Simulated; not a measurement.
# Match the barriers

Saddle point of CH4BFO2, closed shell (CH₄BFO₂ ([CH3][O][B]([OH])[F]) → CH₂BFO ([F][B]1[CH2][O]1) + H₂O (still joined by a long B–O bond); bonds formed: B1–C4, O2–H5; bonds broken: C4–H5; bonds weakened to dative contacts: B1–O2), PBE0-D4/def2-TZVP structure:

B1  (-0.199, -0.748, 0.101)
O2  (1.330, -0.722, -0.236)
O3  (-1.045, -0.111, -0.772)
C4  (-0.548, 0.850, 0.226)
H5  (0.912, 0.271, 0.226)
F6  (-0.495, -1.757, 0.919)
H7  (1.456, -0.625, -1.189)
H8  (-0.125, 1.734, -0.257)
H9  (-1.285, 1.108, 0.983)
(Å)

Program: an electronic-structure code. Basis: def2-TZVPP, with def2-QZVPP for the basis limit. Cores are frozen in the correlated methods. Extrapolation: Hartree–Fock as exp(−7.88 √X), correlation as X^−2.97. Four methods, as single points on the PBE0-D4 structures, gave these electronic barriers from the start structure: 307.9, 349.3, 361.4, 460.2 kJ/mol.

(1) The methods were, in alphabetical order, HF, MP2, r2SCAN-D4, SPW92. Which gave which? (Judge from chemistry; the calculation decides.)

No T1 diagnostic of these runs exceeds 0.013.

Results:

(1) The calculation gives: SPW92 307.9; r2SCAN-D4 349.3; MP2 361.4; HF 460.2 kJ/mol. For comparison, CCSD(T) at an estimated basis limit (MP2 extrapolated from triple and quadruple zeta, plus CCSD(T) − MP2 in triple zeta) gives 373.4 kJ/mol.

Labels in which every atom is bracketed show which atoms are joined, not bond orders.

For scale, one of the runs: CCSD(T)/def2-TZVPP, 211 basis functions, launched by `dft run in.yaml --threads 4 --pin off --events-out ev --progress --plain --max-ram 9574MiB`. The run took 87 s on 4 CPU threads of an Arm Neoverse V1 (shared host), with 3.3 GiB of host memory at its peak.
